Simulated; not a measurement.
Spin states of [CaCl]+ ([Cl][Ca+]). Each multiplicity (1, 3) was relaxed separately, from its own PBE0/def2-TZVP geometry; that of the singlet:

```xyz
2

Ca    -0.6681    -0.6813    -0.6568
Cl     0.6681     0.6813     0.6568
```

Charge 1. Energies are electronic, without zero-point terms. Only these multiplicities were tried. The multiplicity alone is fixed; the spatial state is the one that the search reached.

Which multiplicity is lowest with frozen-core CCSD(T)/def2-TZVP (unrestricted), and by how much?

Singlet < triplet. The singlet lies lowest; the triplet follows 84.3 kcal/mol above it.

| state | ΔE (kcal/mol) | <S²> of the reference | point group | bonding | Hessian |
|---|---|---|---|---|---|
| singlet | 0.0 | 0.00 | C∞v | same bonds | minimum |
| triplet | 84.3 | 2.01 | C∞v | same bonds | minimum |

- singlet: Distances (Å): Ca1–Cl2 2.361.
- triplet: Distances (Å): Ca1–Cl2 3.200.

Frozen core orbitals: 10, fewer than the noble-gas cores hold.
